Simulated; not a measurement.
Calculated with an electronic-structure code (gas phase, PBE0-D4/def2-TZVP geometries, no zero-point term in ΔE). CBS: MP2 limit from def2 TZ/QZ plus the TZ coupled-cluster correction, frozen cores. One conformer a species, not always the lowest.

`C=C[SiH2]S[SiH](F)F` + `N[SiH](Cl)Cl` → `F[SiH](F)N[SiH](Cl)Cl` + `C=C[SiH2]S`  (ligand exchange at the Si–S bond)

| level | ΔE (kJ/mol) |
| --- | --- |
| SCS-MP2/def2-QZVPP | -10.6 |
| MP2/CBS(def2) | -4.7 |

**Question.** What does CCSD(T)/CBS give? (Estimate.)

**Answer.** Computed: -8.8 kJ/mol. The listed levels differ from it by -1.8, 4.1 kJ/mol.

Largest T1 diagnostic among the species: 0.012.

The D4 term adds +4.0 kJ/mol with B3LYP and +2.3 kJ/mol with PBE0; it sums over pairs of atoms, weighted by their polarisabilities, and B3LYP, whose exchange is more repulsive, gets the larger term. From PBE to PBE0 (25 % exact exchange), in def2-TZVPP and without D4, ΔE moves by −3.8 kJ/mol.

B3LYP here is the variant with VWN-RPA as its local correlation; programs differ in this.

CCSD(T)/CBS has its own doubt, a few kJ/mol and more with outer-core shells, so smaller differences from it don't rank the levels.

Wall-clock times of runs on species here (7 to 13 atoms): PBE0-D4/def2-TZVPP single point (4 runs), 1.7 to 4.7 s each on 2 threads, plus one NVIDIA H100 GPU for 2 of the runs; PBE0-D4/def2-TZVP vibrational analysis (2 runs), 90 s to 3.6 min each on 2 threads. They ran on AMD EPYC 7R13 or Arm Neoverse V1. The hosts and some GPUs were shared, and the program was a development build.
